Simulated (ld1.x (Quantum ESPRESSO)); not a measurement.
## magnesium (Mg) PAW: all-electron and pseudo phase curves

- Element: magnesium
- Generator: ld1.x (Quantum ESPRESSO) 7.5
- Type: PAW
- Functional: PBE
- Relativity: scalar-relativistic
- Frozen core: [He]
- Valence charge: 10
- Reference configuration: 2s2 2p6 3s1.5 3p0.5
- Partial waves: 2s (bound): rcut 1.00, rcutus 1.05 bohr; 3s (bound): rcut 1.00, rcutus 1.05 bohr; 2p (bound): rcut 1.25, rcutus 1.40 bohr; 3p (bound): rcut 1.25, rcutus 1.40 bohr; 3d channel at -0.05 Ry: rcut 1.00, rcutus 1.40 bohr; 3d channel at 0.7 Ry: rcut 1.00, rcutus 1.40 bohr
- Local potential: all-electron potential smoothed inside 1.15 bohr (lloc = -1)
- Core correction: a·sin(br)/r model core, default radius (core density twice the valence density)
- Augmentation charge: PSQ, radius 1.10 bohr

The phase is arctan(r·u′/u) with u = r·R(r), unwrapped; energies in Ry, scanned from -8 to 5 Ry. A pole is an energy at which the radial function vanishes at the test radius. The pseudo phase is shifted by a multiple of π to meet the all-electron one at the reference energy, and phase errors are pseudo minus all-electron; the curves can meet again beyond the range given. Levels narrower than the energy grid can be missing from the lists of poles.

```csv
channel,radius (bohr),reference energy (Ry),"poles, all-electron","poles, pseudo",unbroken range about the reference energy with phases within 0.05 rad,phase error 1 Ry above the reference energy (rad)
s,1.54,-0.38,-5.62,-5.62,the whole range,-0.000
p,1.54,-0.13,-3.12,-3.12,the whole range,-0.001
d,1.54,-0.05,none,none,the whole range,-0.000
```

Phases in the d channel:

| E (Ry) | all-electron | pseudo |
| --- | --- | --- |
| -8.00 | 1.355 | 1.355 |
| -7.76 | 1.353 | 1.353 |
| -7.52 | 1.350 | 1.350 |
| -7.28 | 1.347 | 1.347 |
| -7.04 | 1.343 | 1.343 |
| -6.80 | 1.340 | 1.340 |
| -6.56 | 1.337 | 1.337 |
| -6.32 | 1.333 | 1.333 |
| -6.08 | 1.329 | 1.329 |
| -5.84 | 1.325 | 1.325 |
| -5.60 | 1.321 | 1.321 |
| -5.36 | 1.316 | 1.316 |
| -5.12 | 1.312 | 1.312 |
| -4.88 | 1.307 | 1.307 |
| -4.64 | 1.302 | 1.302 |
| -4.40 | 1.296 | 1.296 |
| -4.16 | 1.290 | 1.290 |
| -3.92 | 1.284 | 1.284 |
| -3.68 | 1.278 | 1.278 |
| -3.44 | 1.271 | 1.271 |
| -3.20 | 1.263 | 1.263 |
| -2.96 | 1.255 | 1.255 |
| -2.72 | 1.246 | 1.246 |
| -2.48 | 1.237 | 1.237 |
| -2.24 | 1.227 | 1.227 |
| -2.00 | 1.216 | 1.216 |
| -1.76 | 1.204 | 1.204 |
| -1.52 | 1.191 | 1.191 |
| -1.28 | 1.176 | 1.176 |
| -1.04 | 1.160 | 1.160 |
| -0.80 | 1.142 | 1.142 |
| -0.56 | 1.122 | 1.122 |
| -0.32 | 1.100 | 1.100 |
| -0.08 | 1.074 | 1.074 |
| 0.16 | 1.044 | 1.044 |
| 0.40 | 1.010 | 1.010 |
| 0.64 | 0.970 | 0.970 |
| 0.88 | 0.923 | 0.923 |
| 1.12 | 0.866 | 0.866 |
| 1.36 | 0.797 | 0.797 |
| 1.60 | 0.713 | 0.713 |
| 1.84 | 0.609 | 0.609 |
| 2.08 | 0.481 | 0.480 |
| 2.32 | 0.323 | 0.322 |
| 2.56 | 0.135 | 0.134 |
| 2.80 | -0.076 | -0.077 |
| 3.04 | -0.295 | -0.296 |
| 3.28 | -0.501 | -0.502 |
| 3.52 | -0.682 | -0.684 |
| 3.76 | -0.834 | -0.835 |
| 4.00 | -0.956 | -0.957 |
| 4.24 | -1.056 | -1.056 |
| 4.48 | -1.136 | -1.137 |
| 4.72 | -1.203 | -1.203 |
| 4.96 | -1.258 | -1.258 |

Run time: the run behind this took 1.4 s (wall time) on one thread (processor not recorded).
